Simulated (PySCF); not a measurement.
# How the electrostatic solvation energy scales with the dielectric constant

System: H₃BeN, singlet, geometry from GFN2-xTB (such geometries of metal compounds can be far from the true shape). Level: M062X/6-31+G* (PySCF). Sums are taken with unrounded values, so a last digit can differ.

IEF-PCM at a fixed geometry gives E(solvent) - E(gas) = -4.90 kcal/mol in acetonitrile (ε = 35.688). Other solvents: 2-propanol (ε = 19.264), chloroform (ε = 4.7113), toluene (ε = 2.3741), n-hexane (ε = 1.8819).

Problem. Estimate the other solvents by scaling with f(ε) = (ε - 1)/(2ε + 1) (Onsager, for a dipole).

Solution. f = 0.4793 for acetonitrile; each estimate is -4.90 × f(ε)/0.4793.
| solvent | f(ε) | estimate (kcal/mol) | IEF-PCM run (kcal/mol) |
|---|---|---|---|
| 2-propanol | 0.4621 | -4.73 | -4.71 |
| chloroform | 0.3561 | -3.64 | -3.54 |
| toluene | 0.2390 | -2.45 | -2.32 |
| n-hexane | 0.1851 | -1.89 | -1.78 |
The scaling leaves out higher multipoles, the cavity's shape and the solute's polarisation. Cavity and dispersion terms are in neither column.
